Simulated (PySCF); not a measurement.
**Dipole moment and polarisability of (EtZn-mu-NMe2)2**

(EtZn-mu-NMe2)2, C₈H₂₂N₂Zn₂ (singlet state).
Structure used (PBE0-D3(BJ)/def2-SVP), in Å, numbered top down from 1:
```xyz
34
C8H22N2Zn2 angstrom
Zn     0.8667    0.0357    1.1787
C      1.9339    0.5208    2.7713
C      1.4071    1.7374    3.5324
N     -0.7348   -1.2010    0.8594
C     -1.8875   -0.8886    1.6833
C     -0.3945   -2.6066    0.9820
Zn    -0.8662   -0.5492   -1.0636
C     -2.0645   -0.7600   -2.6193
C     -1.7240    0.1555   -3.7929
N      0.8319    0.5673   -0.7907
C      1.9691    0.0677   -1.5400
C      0.6554    1.9873   -1.0289
H      1.9751   -0.3528    3.4458
H      2.9766    0.7018    2.4554
H      0.3789    1.5832    3.9008
H      1.3841    2.6423    2.9021
H      2.0234    1.9862    4.4156
H     -1.7024   -1.0978    2.7563
H     -2.1533    0.1791    1.6019
H     -2.7838   -1.4716    1.3901
H      0.4836   -2.8564    0.3617
H     -1.2220   -3.2696    0.6574
H     -0.1479   -2.8877    2.0259
H     -3.1065   -0.5907   -2.2932
H     -2.0375   -1.8166   -2.9424
H     -1.7900    1.2215   -3.5175
H     -2.3952    0.0118   -4.6594
H     -0.6966   -0.0074   -4.1596
H      2.9145    0.5757   -1.2597
H      2.1170   -1.0119   -1.3626
H      1.8442    0.2043   -2.6335
H      0.4821    2.2132   -2.1003
H      1.5382    2.5795   -0.7129
H     -0.2130    2.3764   -0.4704
```

Level: CAM-B3LYP/def2-SVPD (PySCF), static field, nuclei fixed, core orbitals frozen in the response. The polarisability tensor in these axes (au):

```
x   154.42  10.64  12.69
y    10.64 150.04   0.43
z    12.69   0.43 179.41
```

Q: What are the eigenvalues, a third of the trace, and Δα (Δα² = ½Σ(αi − αj)² over the three pairs)?

A: Principal values 139.70, 158.84 and 185.34 au; mean 161.29 au = 23.90 Å³ = 26.59 × 10⁻⁴⁰ C²·m²/J; Δα = 39.69 au (25 % of the mean).

Q: What is the dipole moment, and where does it point?

A: (0.12, -0.51, 0.05) D, 0.52 D in size, pointing from the negative to the positive side. Measured along this direction, the outermost atoms are H34 at the negative end and H23, H22 and H21 at the positive end.

Q: Orientational against electronic polarisability at 250 K (dilute gas, rigid molecules)?

A: In Gaussian units μ²/3kT = 2.64 Å³ against 23.90 Å³, a ratio of 0.11; the Debye molar polarisation (4π/3)N_A(α + μ²/3kT) is 67.0 cm³/mol, leaving out the vibrational part.

Q: Refractivity n − 1 of an ideal gas of it at 500 K and 1 atm, from the electronic α?

A: N = p/kT = 1.4678 × 10¹⁹ cm⁻³, so n − 1 = 2π × N × 23.90 × 10⁻²⁴ cm³ = 2204 × 10⁻⁶ at long wavelengths.

Q: Along which axes do the principal values lie, and how far do the nuclei extend along each?

A: Largest value along (0.42, 0.14, 0.90), where the nuclei span 10.27 Å; middle along (0.60, 0.70, -0.38), 6.29 Å; least along (-0.69, 0.70, 0.21), 4.38 Å. The response follows the extents in order.

Isolated species at its PBE0-D3(BJ)/def2-SVP geometry, gas phase.

The TDDFT CAM-B3LYP/def2-SVPD run behind this (34 atoms in its input) took 4.6 min of wall time on 2 threads of Intel Xeon 6975P-C, with a peak memory of 4.6 GiB. The host was shared with other jobs, which can slow a run.
